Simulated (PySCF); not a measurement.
Excitations are Tamm–Dancoff values on a coarser integration grid. The basis has no diffuse functions, so Rydberg states are missing or too high.

Cartesian coordinates (Å):
```xyz
28

C     -2.2308     2.1031    -0.0474
N     -0.8091     1.8772    -0.1569
C     -0.0981     2.9742    -0.7701
In    -0.0003     0.0001     0.0010
N     -1.2402    -1.6244     0.1630
C     -0.7680    -2.8925     0.6665
C     -2.4836    -1.7217    -0.5646
N      1.9972    -0.2083     0.4122
C      2.8351     0.9307     0.7037
C      2.7412    -1.3903     0.0455
H     -2.7327     2.2421    -1.0314
H     -2.7296     1.2645     0.4633
H     -2.4449     3.0179     0.5451
H     -0.2272     3.9133    -0.1908
H     -0.4433     3.1941    -1.8051
H      0.9829     2.7711    -0.8232
H      0.1574    -2.7699     1.2507
H     -0.5617    -3.6366    -0.1355
H     -1.5181    -3.3585     1.3403
H     -2.8180    -0.7345    -0.9200
H     -3.2945    -2.1319     0.0744
H     -2.4180    -2.3874    -1.4541
H      2.2339     1.7975     1.0200
H      3.4582     1.2530    -0.1608
H      3.5408     0.7055     1.5314
H      2.0700    -2.2398    -0.1557
H      3.3710    -1.2460    -0.8607
H      3.4302    -1.7025     0.8592
```
Charge 0, multiplicity 1.

Q: What is the computed T1 excitation (TDA), dipole moment, S1 excitation (TDA), HOMO and brightest of the four lowest singlets (TDA) (ωB97X-D3(BJ)/def2-TZVP // B3LYP-D3(BJ)/def2-SVP (PySCF 2.14.0))?

A: 
```json
{
  "T1 excitation (TDA)": "3.77 eV",
  "dipole_moment": "0.161 e·Å",
  "S1 excitation (TDA)": "4.27 eV",
  "HOMO": "-8.05 eV",
  "brightest of the four lowest singlets (TDA)": "5.23 eV"
}
```
